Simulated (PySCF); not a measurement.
C4H7NSi, SMILES N[SiH2]C(=C)C#C. Heavy atoms are numbered as in [CH:1]#[C:2][C:3](=[CH2:4])[SiH2:5][NH2:6]. Hydrogens are named by the atom that carries them.

Coordinates come from a PBE-D3(BJ)/def2-SVP optimisation. The structure was generated by enumeration, and PubChem lists no compound with its InChIKey, so it may never have been made. The values are those of a single conformer.

These are PBE/def2-TZVP run with PySCF values and carry that method's errors.

ESP charges are fitted to the potential on shells at 1.4 to 2.0 van der Waals radii. Atomic charges (e), one atom of each kind:

```csv
atom,ESP fit,meta-Löwdin,IAO,Löwdin,Mulliken
C1 (CH),-0.54,___,-0.25,-0.10,-0.18
C2,0.18,-0.03,-0.02,-0.10,0.01
C3,-0.13,___,-0.29,-0.28,-0.08
C4 (CH2),-0.36,-0.22,-0.27,-0.16,-0.27
Si5 (SiH2),0.54,0.69,0.86,0.24,0.29
N6 (NH2),-0.94,___,-0.82,-0.27,-0.58
H on C1,0.33,___,0.20,0.13,0.16
H on C4,0.18,___,0.16,0.13,0.12
H on Si5,-0.09,-0.09,-0.12,-0.02,-0.03
H on N6,0.38,0.24,0.27,0.16,0.23
```

Complete the blanks. (The exact figures need the calculation; the answer reports its results.)


- C1 (CH), meta-Löwdin: -0.22
- C3, meta-Löwdin: -0.23
- N6 (NH2), meta-Löwdin: -0.70
- H on C1, meta-Löwdin: 0.17
- H on C4, meta-Löwdin: 0.13

Computed Mayer and Wiberg (Löwdin basis) orders of the bonds:
```tsv
bond	Mayer	Wiberg
C1–C2	2.59	2.84
C2–C3	1.20	1.36
C3–C4	1.77	1.97
C3–Si5	0.91	0.97
Si5–N6	1.21	1.54
```
